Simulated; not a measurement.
Saddle point of CH3BBrClO, closed shell (CH₃BBrClO ([CH3][O][B]([Cl])[Br]) → CH₂BClO ([Cl][B]1[CH2][O]1) + HBr; bonds formed: B1–C4, Br2–H5; bonds broken: B1–Br2, C4–H5), PBE0-D4/def2-TZVP structure:

```
8
angstrom
B -0.5122 -0.5492 0.1994
Br 1.6927 -1.3590 0.8956
O -0.6251 -0.4285 -1.1360
C -0.0502 0.7732 -0.5475
H 0.8950 0.0101 0.5896
Cl -1.5996 -1.0713 1.4432
H -0.7358 1.6164 -0.5004
H 0.9352 1.0083 -0.9440
```

Energies are electronic, without zero-point energy. Barriers and step energies count from the start structure reached by relaxing down the imaginary mode; all methods use the PBE0-D4 structures, on which another method's saddle can fall below an end. Computed with an electronic-structure code (basis: def2-TZVPP, with def2-QZVPP for the basis limit); correlated methods freeze the cores. Filled d shells of the heavier atoms are correlated. The def2 sets are not built for correlating such inner shells, so the correlated values are less sure here. B3LYP uses VWN-RPA correlation. Extrapolation: Hartree–Fock as exp(−7.88 √X), correlation as X^−2.97.

```json
{"method": "SPW92", "barrier (kcal/mol)": "?", "step energy (kcal/mol)": "58.19"}
{"method": "PBE-D4", "barrier (kcal/mol)": "66.13", "step energy (kcal/mol)": "53.70"}
{"method": "BLYP-D4", "barrier (kcal/mol)": "71.43", "step energy (kcal/mol)": "53.60"}
{"method": "r2SCAN-D4", "barrier (kcal/mol)": "71.21", "step energy (kcal/mol)": "56.63"}
{"method": "B97M-V", "barrier (kcal/mol)": "74.74", "step energy (kcal/mol)": "55.15"}
{"method": "PBE0-D4", "barrier (kcal/mol)": "72.42", "step energy (kcal/mol)": "57.22"}
{"method": "B3LYP-D4", "barrier (kcal/mol)": "76.32", "step energy (kcal/mol)": "56.57"}
{"method": "r2SCAN0-D4", "barrier (kcal/mol)": "75.50", "step energy (kcal/mol)": "59.04"}
{"method": "BHLYP-D4", "barrier (kcal/mol)": "?", "step energy (kcal/mol)": "60.88"}
{"method": "CAM-B3LYP-D4", "barrier (kcal/mol)": "79.42", "step energy (kcal/mol)": "57.65"}
{"method": "wB97X-V", "barrier (kcal/mol)": "78.21", "step energy (kcal/mol)": "57.37"}
{"method": "wB97M-V", "barrier (kcal/mol)": "?", "step energy (kcal/mol)": "56.92"}
{"method": "B2PLYP", "barrier (kcal/mol)": "77.82", "step energy (kcal/mol)": "56.49"}
{"method": "PBE-QIDH", "barrier (kcal/mol)": "77.07", "step energy (kcal/mol)": "59.34"}
{"method": "RPA on PBE", "barrier (kcal/mol)": "76.91", "step energy (kcal/mol)": "54.85"}
{"method": "HF", "barrier (kcal/mol)": "96.80", "step energy (kcal/mol)": "61.86"}
{"method": "MP2", "barrier (kcal/mol)": "76.44", "step energy (kcal/mol)": "57.88"}
{"method": "CCSD", "barrier (kcal/mol)": "81.65", "step energy (kcal/mol)": "57.54"}
{"method": "CCSD(T)", "barrier (kcal/mol)": "78.20", "step energy (kcal/mol)": "56.79"}
```

Fill in the withheld barriers. (To be estimated.)

The calculation gives: SPW92 63.72; wB97M-V 76.81; BHLYP-D4 84.15 kcal/mol. Each is the energy of the saddle less that of the start structure, by the same method.

For comparison, the barrier by CCSD(T) at an estimated basis limit (MP2 extrapolated from triple and quadruple zeta, plus CCSD(T) − MP2 in triple zeta) is 78.14 kcal/mol.

The T1 diagnostic stays at or below 0.012.

Labels in which every atom is bracketed show which atoms are joined, not bond orders.

For scale, one of the runs: CCSD(T)/def2-TZVPP, 225 basis functions, launched by `dft run in.yaml --threads 8 --pin off --events-out ev --progress --plain --max-ram 19148MiB`. Time: 21 s of wall clock on 8 CPU threads of an Intel Xeon 6975P-C; the host was shared. Peak host memory: 4 GiB.
